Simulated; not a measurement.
Reactions of C$_{7}$H$_{9}$N (`Cc1ccc(C)nc1`).

Computed with an electronic-structure code on PBE0-D4/def2-TZVP structures; ΔE is electronic, products minus reactants. CCSD(T)/CBS is the MP2 limit (def2-TZVPP, def2-QZVPP) plus CCSD(T) − MP2 in def2-TZVPP, frozen cores. This one scheme is used for every species. DFT in def2-TZVPP. Triplets are unrestricted, without spin–orbit coupling. Elements past krypton have def2 core potentials. For In outer-core shells are correlated without core-valence functions, which leaves a few kJ/mol of doubt a bond. One conformer a species, not always the lowest. Close contacts that the SMILES don't draw, and that count in the energies: O···B 1.66 Å in `BC(O)O`; O···B 1.65 Å in `BC(O)OC`.

```json
{"reaction": "`Cc1ccc(C)nc1` + `O[Si](O)(F)F` → `CO[Si](O)(F)F` + `Cc1ccccn1`", "PBE-D4 (kJ/mol)": "65", "B97M-V (kJ/mol)": "64", "ωB97X-V (kJ/mol)": "59", "CCSD(T)/CBS(def2) (kJ/mol)": "65"}
{"reaction": "`Cc1ccc(C)nc1` → `[CH2]` (triplet) + `Cc1cccnc1`", "PBE-D4 (kJ/mol)": "460", "B97M-V (kJ/mol)": "455", "ωB97X-V (kJ/mol)": "463", "CCSD(T)/CBS(def2) (kJ/mol)": "452"}
{"reaction": "`Cc1ccc(C)nc1` → `Cc1cncc(C)c1`", "PBE-D4 (kJ/mol)": "6", "B97M-V (kJ/mol)": "7", "ωB97X-V (kJ/mol)": "7", "CCSD(T)/CBS(def2) (kJ/mol)": "7"}
{"reaction": "`Cc1ccc(C)nc1` + H₂ → `Cc1ccccn1` + CH₄", "PBE-D4 (kJ/mol)": "-54", "B97M-V (kJ/mol)": "-64", "ωB97X-V (kJ/mol)": "-59", "CCSD(T)/CBS(def2) (kJ/mol)": "-58"}
{"reaction": "`Cc1ccc(C)nc1` + `[NH2][In]([F])[F]` → `C[NH][In]([F])[F]` + `Cc1ccccn1`", "PBE-D4 (kJ/mol)": "56", "B97M-V (kJ/mol)": "59", "ωB97X-V (kJ/mol)": "53", "CCSD(T)/CBS(def2) (kJ/mol)": "55"}
{"reaction": "`Cc1ccc(C)nc1` + H₂ → `Cc1cccnc1` + CH₄", "PBE-D4 (kJ/mol)": "-48", "B97M-V (kJ/mol)": "-56", "ωB97X-V (kJ/mol)": "-51", "CCSD(T)/CBS(def2) (kJ/mol)": "-51"}
{"reaction": "`Cc1ccc(C)nc1` + `BC(O)O` → `BC(O)OC` + `Cc1cccnc1`", "PBE-D4 (kJ/mol)": "55", "B97M-V (kJ/mol)": "55", "ωB97X-V (kJ/mol)": "52", "CCSD(T)/CBS(def2) (kJ/mol)": "56"}
```

Largest T1 diagnostic: 0.016, for `[NH2][In]([F])[F]`.

Wall times of runs on species here (2 to 17 atoms): PBE-D4/def2-TZVPP single point (13 runs), 0.1 to 17 s each on 2 to 4 threads, plus one NVIDIA H100 GPU for 4 of the runs; PBE0-D4/def2-TZVP vibrational analysis (11 runs), 0.15 s to 2.9 min each on 2 to 4 threads, plus one NVIDIA H100 GPU for 2 of the runs. They ran on various AMD EPYC and Arm Neoverse processors (where recorded). Some hosts and some GPUs were shared, and the program was a development build.
